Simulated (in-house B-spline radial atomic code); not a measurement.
# Binding energies in Sg78+

NIST's tabulated ground configuration is [Ar] 3d10; each binding energy is the energy of the ion with one electron taken from that subshell, relaxed, less that of the parent. Level of theory: Dirac-Hartree-Fock, average of configuration, Fermi nucleus of rms radius 5.96664 fm; calculated with an all-electron radial atomic-structure program (B-spline basis). Energies include first-order Breit, QED and recoil terms.

| subshell | X-ray name | binding energy (eV) | -ε (eV) | relaxation (eV) |
| --- | --- | --- | --- | --- |
| 1s | K | 170649 | 171937.6 | 66.4 |
| 2s | L1 | 38555.2 | 38766.1 | 22.8 |
| 2p1/2 | L2 | 37562.6 | 37785.2 | 28.8 |
| 2p3/2 | L3 | 29639.2 | 29755.6 | 20.6 |
| 3s | M1 | 14112.5 | 14161.4 | 3.6 |
| 3p1/2 | M2 | 13674.2 | 13724.8 | 4.7 |
| 3p3/2 | M3 | 11675.5 | 11701.3 | 2.9 |
| 3d3/2 | M4 | 11044.7 | 11066.9 | 4.5 |
| 3d5/2 | M5 | 10675.7 | 10692.3 | 3.8 |

Relaxation = -ε minus the binding energy without Breit, QED and recoil terms.

Emission lines follow as differences of binding energies, with λ = 12398.42 eV·Å / E:

| line | holes | energy (eV) | wavelength (Å) |
| --- | --- | --- | --- |
| K-L3 | 1s → 2p3/2 | 141010.1 | 0.087926 |
| K-L2 | 1s → 2p1/2 | 133086.7 | 0.09316 |
| K-M3 | 1s → 3p3/2 | 158973.8 | 0.07799 |
| L3-M5 | 2p3/2 → 3d5/2 | 18963.5 | 0.6538 |
| L2-M4 | 2p1/2 → 3d3/2 | 26517.9 | 0.46755 |
| L1-M3 | 2s → 3p3/2 | 26879.7 | 0.46126 |
| L3-M1 | 2p3/2 → 3s | 15526.7 | 0.79852 |

(1) What screening constant σ does Moseley's law, E = (3/4)·13.6057 eV·(Z - σ)², need for K-L3?

Moseley's non-relativistic formula needs a falling, then negative, screening constant for heavy elements, because relativity binds the 1s electron more strongly than the formula allows.

(2) What does it cost to remove two 3p1/2 electrons?

(3) What does it cost to remove two 3d5/2 electrons?

(4) What does it cost to remove two 2p1/2 electrons?

Answers

(1) σ = -11.55.

(2) 27571 eV, which is 222.9 eV more than the two single binding energies together.

(3) 21555 eV, which is 203.4 eV more than the two single binding energies together.

(4) 75816 eV, which is 690.9 eV more than the two single binding energies together.

Time and hardware: 15 timed runs behind this took 0.25 to 0.44 s of wall time each (median 0.27 s), on one thread (processor not recorded).
